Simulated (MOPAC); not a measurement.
MOPAC input (PM7):

```
PM7 PRECISE GNORM=0.05 LET XYZ UHF MS=0.5 GEO-OK AUX(PRECISION=9) THREADS=1
C5H10N

C    -1.58664186 1    0.37584990 1    0.12315250 1
C    -1.20105588 1   -1.08023296 1   -0.25381804 1
C     0.32611411 1   -1.07369064 1   -0.44818871 1
C     0.81190637 1    0.10471824 1    0.42597829 1
C    -0.26821345 1    1.17066010 1    0.13285936 1
N     2.15240555 1    0.52581073 1    0.17060590 1
H    -2.05129711 1    0.40243011 1    1.10961106 1
H    -2.30460105 1    0.80723904 1   -0.57457277 1
H    -1.47707852 1   -1.76598344 1    0.54822265 1
H    -1.71367993 1   -1.42424801 1   -1.15229051 1
H     0.58202676 1   -0.86048649 1   -1.49061163 1
H     0.80261963 1   -2.01520309 1   -0.17751167 1
H     0.73728716 1   -0.18780989 1    1.47957011 1
H    -0.25634316 1    1.98374311 1    0.85778995 1
H    -0.07025835 1    1.60272856 1   -0.85290100 1
H     2.19183000 1    0.79308712 1   -0.82144788 1
```

Output:

```
 *******************************************************************************
 **                                                                           **
 **                              MOPAC v23.2.5                                **
 **                                                                           **
 *******************************************************************************
 ** MOPAC's Digital Object Identifier: https://doi.org/10.5281/zenodo.6511958 **
 **                                                                           **
 ** Please cite the open-source release paper for use of this MOPAC version:  **
 ** J. E. Moussa and J. J. P. Stewart (2026)                                  **
 ** MOPAC: An open-source semiempirical molecular orbital program             **
 ** J. Open Source Softw., 11(119), 8025, https://doi.org/10.21105/joss.08025 **
 *******************************************************************************

                              PM7 CALCULATION RESULTS

 *******************************************************************************
 *  PM7        - The PM7 Hamiltonian to be used
 *  GEO-OK     - OVERRIDE INTERATOMIC DISTANCE AND OTHER SAFETY CHECKS
 *  UHF        - UNRESTRICTED HARTREE-FOCK CALCULATION
 *  MS=        - IN MECI, MAGNETIC COMPONENT OF SPIN =  0.5
 *  LET        - OVERRIDE SOME SAFETY CHECKS
 *  PRECISE    - TIGHTER CRITERIA TO BE USED
 *  XYZ        - CARTESIAN COORDINATE SYSTEM TO BE USED
 *  GNORM      - EXIT WHEN GRADIENT NORM DROPS BELOW 0.050
 *  AUX        - OUTPUT AUXILIARY INFORMATION
 *******************************************************************************
PM7 PRECISE GNORM=0.05 LET XYZ UHF MS=0.5 GEO-OK AUX(PRECISION=9) THREADS=1
 C5H10N

   ATOM   CHEMICAL          X               Y               Z
  NUMBER   SYMBOL      (ANGSTROMS)     (ANGSTROMS)     (ANGSTROMS)

     1       C         -1.58664186  *   0.37584990  *   0.12315250  *
     2       C         -1.20105588  *  -1.08023296  *  -0.25381804  *
     3       C          0.32611411  *  -1.07369064  *  -0.44818871  *
     4       C          0.81190637  *   0.10471824  *   0.42597829  *
     5       C         -0.26821345  *   1.17066010  *   0.13285936  *
     6       N          2.15240555  *   0.52581073  *   0.17060590  *
     7       H         -2.05129711  *   0.40243011  *   1.10961106  *
     8       H         -2.30460105  *   0.80723904  *  -0.57457277  *
     9       H         -1.47707852  *  -1.76598344  *   0.54822265  *
    10       H         -1.71367993  *  -1.42424801  *  -1.15229051  *
    11       H          0.58202676  *  -0.86048649  *  -1.49061163  *
    12       H          0.80261963  *  -2.01520309  *  -0.17751167  *
    13       H          0.73728716  *  -0.18780989  *   1.47957011  *
    14       H         -0.25634316  *   1.98374311  *   0.85778995  *
    15       H         -0.07025835  *   1.60272856  *  -0.85290100  *
    16       H          2.19183000  *   0.79308712  *  -0.82144788  *

          CARTESIAN COORDINATES

    NO.       ATOM           X           Y           Z

     1         C         -1.5866      0.3758      0.1232
     2         C         -1.2011     -1.0802     -0.2538
     3         C          0.3261     -1.0737     -0.4482
     4         C          0.8119      0.1047      0.4260
     5         C         -0.2682      1.1707      0.1329
     6         N          2.1524      0.5258      0.1706
     7         H         -2.0513      0.4024      1.1096
[...]
  11    H        0.692248991    -1.106386098    -1.397874351
  12    H        0.723430492    -2.061499666     0.083104501
  13    H        0.918948077    -0.151376216     1.524803433
  14    H       -0.315919117     1.863348750     1.099169754
  15    H       -0.076990671     1.798427919    -0.645871247
  16    H        2.159677297     0.823030045    -0.969071069

           Empirical Formula: C5 H10 N  =    16 atoms

      MOLECULAR POINT GROUP   :   Cs

          ALPHA EIGENVALUES
 -34.45457 -29.72597 -25.11971 -23.98488 -20.00356 -19.55742 -17.06722 -16.86944
 -14.64755 -14.59484 -14.17490 -13.60803 -12.55945 -12.40035 -11.89646 -11.42281
 -10.75978 -10.74103   3.12609   3.36031   3.88263   3.91980   4.43512   4.77110
   5.00043   5.32572   5.42574   5.85039   5.97541   6.07672   6.29530   6.34256
   6.39792   6.40733

           BETA EIGENVALUES
 -32.76880 -29.36187 -25.09168 -23.70628 -19.88561 -19.47976 -16.99763 -16.69789
 -14.58733 -14.43780 -13.86864 -12.73231 -12.52665 -12.37209 -11.79929 -11.41915
 -10.01060   0.01712   3.29135   3.55122   3.92797   4.30793   4.52075   4.80627
   5.02325   5.33489   5.45080   5.88567   5.97978   6.09226   6.30642   6.34511
   6.40888   6.73281

              NET ATOMIC CHARGES AND DIPOLE CONTRIBUTIONS

  ATOM NO.   TYPE          CHARGE      No. of ELECS.   s-Pop       p-Pop
    1          C          -0.263987        4.2640     1.06151     3.20248
    2          C          -0.263993        4.2640     1.06151     3.20248
    3          C          -0.286070        4.2861     1.06999     3.21608
    4          C           0.000633        3.9994     1.07415     2.92522
    5          C          -0.286118        4.2861     1.06999     3.21613
    6          N          -0.408506        5.4085     1.78330     3.62520
    7          H           0.138055        0.8619     0.86194
    8          H           0.137234        0.8628     0.86277
    9          H           0.138057        0.8619     0.86194
   10          H           0.137234        0.8628     0.86277
   11          H           0.139669        0.8603     0.86033
   12          H           0.145830        0.8542     0.85417
   13          H           0.157577        0.8424     0.84242
   14          H           0.145823        0.8542     0.85418
   15          H           0.139665        0.8603     0.86034
   16          H           0.228898        0.7711     0.77110
 DIPOLE           X         Y         Z       TOTAL
 POINT-CHG.    -1.992    -0.440    -0.336     2.067
 HYBRID        -0.483     0.097    -0.866     0.997
 SUM           -2.475    -0.343    -1.203     2.773

          ATOMIC ORBITAL ELECTRON POPULATIONS

     Atom    s        px        py        pz
    1  C   1.06151   1.04190   1.00709   1.15349
    2  C   1.06151   1.00898   1.03860   1.15489
    3  C   1.06999   1.01726   1.07181   1.12702
    4  C   1.07415   0.87175   0.96469   1.08878
    5  C   1.06999   0.99642   1.05506   1.16465
    6  N   1.78330   1.28525   1.04861   1.29134
    7  H   0.86194
    8  H   0.86277
    9  H   0.86194
   10  H   0.86277
   11  H   0.86033
   12  H   0.85417
   13  H   0.84242
   14  H   0.85418
   15  H   0.86034
   16  H   0.77110

                    (SZ)    =    0.500000
                    (S**2)  =    0.756584

          ATOMIC ORBITAL SPIN POPULATIONS

    Atom   Total    s     px     py     pz
         Atomic
    1  C -0.0014 -0.000 -0.001  0.000 -0.000
    2  C -0.0014 -0.000 -0.001 -0.000 -0.000
    3  C  0.0555  0.008  0.010  0.028  0.010
    4  C -0.0920 -0.010 -0.040 -0.029 -0.013
    5  C  0.0555  0.008  0.028  0.017  0.002
    6  N  1.0302  0.018  0.095  0.827  0.090
    7  H  0.0002  0.000
    8  H  0.0006  0.001
    9  H  0.0002  0.000
   10  H  0.0006  0.001
   11  H -0.0020 -0.002
   12  H -0.0017 -0.002
   13  H  0.0024  0.002
   14  H -0.0017 -0.002
   15  H -0.0020 -0.002
   16  H -0.0431 -0.043

 **********************
 *                    *
 * JOB ENDED NORMALLY *
 *                    *
 **********************

 == MOPAC DONE ==
```

The geometry given is a B3LYP-D3(BJ)/def2-TZVP minimum.
